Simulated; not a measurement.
Results of a calculation; reference values are marked as such.
All-electron atom: Rn4+ in [Hg] 6p2 (the NIST ground configuration).

Code: a radial shooting solver on a logarithmic mesh with Libxc functionals. Model: Dirac Kohn-Sham, PBEsol, spin-unpolarised, spherical densities, finite nucleus; open shells fill j = l - 1/2 first; Fermi nuclear charge, rms radius 5.6915 fm.

Energy parts (hartree):
| part | energy |
|---|---|
| total | -23602.3835 |
| kinetic | 27956.7575 |
| electron-nucleus | -60005.3873 |
| Hartree | 8863.0070 |
| exchange-correlation | -416.7607 |

Orbitals (lengths in bohr, moments of r in powers of bohr; r(max) is where P^2 peaks):
| orbital | occ. | eigenvalue (hartree) | r(max) | <1/r> | <r> | <r^2> | small-component weight |
|---|---|---|---|---|---|---|---|
| 1s1/2 | 2 | -3614.877 | 0.009129 | 109.1 | 0.01505 | 0.0003156 | 1.09e-01 |
| 2s1/2 | 2 | -658.9809 | 0.05367 | 27.23 | 0.06255 | 0.004700 | 2.53e-02 |
| 2p1/2 | 2 | -634.5027 | 0.03890 | 27.20 | 0.05103 | 0.003279 | 2.55e-02 |
| 2p3/2 | 4 | -533.4786 | 0.04708 | 21.08 | 0.06046 | 0.004453 | 2.21e-02 |
| 3s1/2 | 2 | -162.7712 | 0.1511 | 9.964 | 0.1626 | 0.03041 | 8.60e-03 |
| 3p1/2 | 2 | -151.5739 | 0.1404 | 9.880 | 0.1533 | 0.02748 | 8.56e-03 |
| 3p3/2 | 4 | -128.7275 | 0.1568 | 8.272 | 0.1704 | 0.03372 | 7.56e-03 |
| 3d3/2 | 4 | -110.3947 | 0.1212 | 8.175 | 0.1475 | 0.02554 | 7.45e-03 |
| 3d5/2 | 6 | -105.6092 | 0.1257 | 7.829 | 0.1526 | 0.02722 | 7.20e-03 |
| 4s1/2 | 2 | -39.97672 | 0.3381 | 4.252 | 0.3566 | 0.1437 | 3.03e-03 |
| 4p1/2 | 2 | -35.02654 | 0.3348 | 4.145 | 0.3563 | 0.1446 | 2.93e-03 |
| 4p3/2 | 4 | -29.27981 | 0.3675 | 3.589 | 0.3916 | 0.1743 | 2.55e-03 |
| 4d3/2 | 4 | -21.22998 | 0.3570 | 3.400 | 0.3924 | 0.1777 | 2.34e-03 |
| 4d5/2 | 6 | -20.15896 | 0.3667 | 3.279 | 0.4034 | 0.1876 | 2.25e-03 |
| 4f5/2 | 6 | -9.64736 | 0.3185 | 2.975 | 0.4043 | 0.1936 | 1.90e-03 |
| 4f7/2 | 8 | -9.38845 | 0.3228 | 2.929 | 0.4101 | 0.1991 | 1.86e-03 |
| 5s1/2 | 2 | -8.93378 | 0.7206 | 1.823 | 0.7692 | 0.6622 | 8.86e-04 |
| 5p1/2 | 2 | -7.13464 | 0.7485 | 1.708 | 0.8106 | 0.7389 | 7.97e-04 |
| 5p3/2 | 4 | -5.92733 | 0.8224 | 1.504 | 0.8943 | 0.8992 | 6.72e-04 |
| 5d3/2 | 4 | -3.33703 | 0.9195 | 1.257 | 1.049 | 1.256 | 4.88e-04 |
| 5d5/2 | 6 | -3.17191 | 0.9462 | 1.213 | 1.082 | 1.336 | 4.61e-04 |
| 5f5/2 | 0 | -0.88649 | 1.617 | 0.6175 | 2.091 | 5.214 | 1.26e-04 |
| 5f7/2 | 0 | -0.87739 | 1.650 | 0.6068 | 2.122 | 5.364 | 1.22e-04 |
| 6s1/2 | 2 | -2.24555 | 1.607 | 0.7480 | 1.749 | 3.404 | 1.97e-04 |
| 6p1/2 | 2 | -1.76440 | 1.778 | 0.6619 | 1.956 | 4.270 | 1.58e-04 |
| 6p3/2 | 0 | -1.57044 | 1.960 | 0.5955 | 2.147 | 5.136 | 1.34e-04 |
| 7s1/2 | 0 | -0.92079 | 3.439 | 0.3642 | 3.557 | 14.02 | 6.12e-05 |

The highest occupied level is 6p1/2 at -48.012 eV. Summed over all electrons, <r^2> = 41.20 bohr^2, which gives a Langevin (diamagnetic) susceptibility term of -32.6 x 10^-6 cm^3/mol. The density falls to 0.001 e/bohr^3 at r = 3.44 bohr.

Time and hardware: the calculation behind this needed 0.19 s (wall time) on one thread (processor not recorded).
